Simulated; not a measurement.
Species: Ds. Configuration: [Rn] 5f14 6d8.5 7s1 7p0.5 (fractional occupations, a model configuration).

All-electron calculation, scalar-relativistic Kohn-Sham, SOGGA, spin-polarised, spherical densities, finite nucleus; open shells are filled with parallel spins first (spin-orbit coupling, left out, can overturn this in heavy ions); Fermi nuclear charge, rms radius 6.05 fm (estimated from 0.836 A^(1/3) + 0.57 fm). Program: a radial shooting solver on a logarithmic mesh with Libxc functionals.

Energy parts (eV):
part                       energy
total                 -1215353.19
kinetic                1583211.79
electron-nucleus      -3216720.39
Hartree                 435801.97
exchange-correlation    -17646.56

Orbitals (lengths in bohr, moments of r in powers of bohr; <r^-3> diverges for s and p1/2; r(max) is where P^2 peaks; r(90%) holds 90 % of the orbital's charge):
orbital  occ.  eigenvalue (eV)    r(max)  r(90%)       <r^4>  <r^-3>
1s up       1        -182863.1  0.005538  0.0193   6.996e-08       -
1s down     1        -182863.0  0.005538  0.0193   6.996e-08       -
2s up       1        -36888.25   0.03556  0.0674   8.625e-06       -
2s down     1        -36888.20   0.03556  0.0674   8.625e-06       -
2p up       3        -28086.38   0.03265  0.0700  0.00001010  106300
2p down     3        -28086.33   0.03265  0.0700  0.00001010  106300
3s up       1        -9830.672    0.1026   0.164   0.0003062       -
3s down     1        -9830.645    0.1026   0.164   0.0003062       -
3p up       3        -7475.743    0.1106   0.180   0.0004422   27760
3p down     3        -7475.716    0.1106   0.180   0.0004422   27760
3d up       5        -5987.262   0.09151   0.171   0.0003551    2504
3d down     5        -5987.223   0.09151   0.171   0.0003551    2504
4s up       1        -2772.792    0.2275   0.339    0.005741       -
4s down     1        -2772.744    0.2275   0.339    0.005741       -
4p up       3        -2010.114    0.2532   0.381    0.009143    7990
4p down     3        -2010.068    0.2532   0.381    0.009143    7990
4d up       5        -1443.552    0.2558   0.402     0.01113   678.0
4d down     5        -1443.499    0.2558   0.402     0.01113   678.0
4f up       7        -909.2442    0.2159   0.396     0.01027   158.9
4f down     7        -909.1933    0.2159   0.396     0.01027   158.9
5s up       1        -701.3196    0.4545   0.661     0.08447       -
5s down     1        -701.2170    0.4545   0.661     0.08447       -
5p up       3        -448.8392    0.5186   0.767      0.1528    2248
5p down     3        -448.7426    0.5186   0.767      0.1527    2248
5d up       5        -244.6163    0.5715   0.885      0.2675   166.8
5d down     5        -244.5102    0.5715   0.885      0.2672   166.9
5f up       7         -57.5589    0.6398    1.14      0.7562   27.22
5f down     7         -57.3633    0.6396    1.14      0.7466   27.29
6s up       1        -120.1022    0.9110    1.37       1.584       -
6s down     1        -119.7218    0.9104    1.37       1.571       -
6p up       3         -54.8168     1.109    1.76       4.242   419.1
6p down     3         -54.0895     1.107    1.75       4.159   423.8
6d up       5          -7.7356     1.492    2.93       33.75   15.38
6d down   3.5          -6.4495     1.479    2.92       34.04   15.83
7s up       1          -9.6936     2.198    3.78       88.88       -
7s down     0          -8.1955     2.194    3.85       96.01       -
7p up     0.5          -1.7184     3.408    7.13        1136   21.26

The highest occupied level is 7p up at -1.718 eV. The configuration is held as typed, so some empty levels lie below it. The spin density at the nucleus is 1277 e/bohr^3 (1s 3, 2s -2, 3s 2, 4s 2, 5s 0, 6s -48, 7s 1319). The electron density at the nucleus is 3.357e+07 e/bohr^3 (large components only). The density falls to 0.001 e/bohr^3 at r = 4.56 bohr.

Cost: the calculation behind this took 0.51 s on one thread of Arm Neoverse N1. The host was shared with other jobs.
